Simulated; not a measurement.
Reaction (hydrogenolysis of a C–C bond): `BC/C(C)=C\F` + H₂ → `C/C=C\F` + `BC`

Isolated molecules relaxed with PBE0-D4/def2-TZVP; ΔE leaves out vibrations. CCSD(T)/CBS is the MP2 limit (def2-TZVPP, def2-QZVPP) plus CCSD(T) − MP2 in def2-TZVPP, frozen cores. This one scheme is used for every species. Double bonds are as drawn, so ΔE can hold a change between cis and trans. DFT in def2-TZVPP. B3LYP here is the variant with VWN-RPA as its local correlation; programs differ in this. One conformer a species, not always the lowest.

`BC/C(C)=C\F`:

Cartesian coordinates in Å:
```
B 0.690 1.457 0.143
C -0.775 0.997 0.451
C -0.283 -0.293 -0.136
C 0.125 -1.401 0.783
C -0.104 -0.435 -1.455
F -0.532 0.460 -2.342
H 1.579 1.167 0.890
H 0.919 2.075 -0.852
H -1.557 1.470 -0.138
H -1.065 0.866 1.491
H 0.753 -1.021 1.591
H -0.763 -1.849 1.238
H 0.675 -2.186 0.260
H 0.337 -1.307 -1.925
```

H₂:

```xyz
2

H     0.204   -0.140    0.279
H    -0.204    0.140   -0.279
```

`C/C=C\F`:

Z-matrix (Å, degrees):
```
C
C 1 1.489
H 1 1.094 2 110.9
H 1 1.094 2 110.9 3 118.6
H 1 1.090 2 111.5 3 -120.7
C 2 1.320 1 125.7 3 120.9
H 2 1.085 1 118.7 3 -59.1
F 6 1.342 2 122.5 1 -0.0
H 6 1.083 2 125.4 1 180.0
```

`BC`:

Cartesian coordinates in Å:
```
B -0.169 -0.850 -0.149
C 0.051 0.658 0.127
H -0.078 -1.657 0.732
H -0.369 -1.249 -1.262
H -0.161 0.979 1.149
H 1.141 0.785 -0.007
H -0.416 1.335 -0.590
```

CCSD(T)/CBS gives -50.5 kJ/mol.

Q: Another level gave -39.5 kJ/mol. Which?
A. PBE-D4/def2-TZVPP
B. PBE0-D4/def2-TZVPP
C. HF/def2-TZVPP
D. B3LYP-D4/def2-TZVPP

A: A. PBE-D4 -39.5, HF/def2-TZVPP -103.6, B3LYP-D4 -57.9, PBE0-D4 -46.6 kJ/mol.

Largest T1 diagnostic among the species: 0.011.

From PBE to PBE0 (25 % exact exchange), in def2-TZVPP and without D4, ΔE moves by −5.8 kJ/mol. In def2-TZVPP, CCSD(T) changes the Hartree–Fock value by +53.5 kJ/mol (the triples alone add +11.0 kJ/mol) and MP2 changes it by +66.3 kJ/mol.

CCSD(T)/CBS has its own doubt, a few kJ/mol and more with outer-core shells, so smaller differences from it don't rank the levels.

Wall-clock times of runs on species here (2 to 14 atoms): PBE-D4/def2-TZVPP single point (4 runs), 0.1 to 3.3 s each on 2 to 4 threads; B3LYP-D4/def2-TZVPP single point (4 runs), 0.1 to 6 s each on 2 to 4 threads; PBE0-D4/def2-TZVP vibrational analysis (2 runs), 0.15 to 38 s each on 2 threads; CCSD(T)/def2-TZVPP single point (4 runs), 0.1 s to 17 min each on 2 to 4 threads. The processor was Arm Neoverse V2 (where recorded). Some hosts were shared, and the program was a development build.
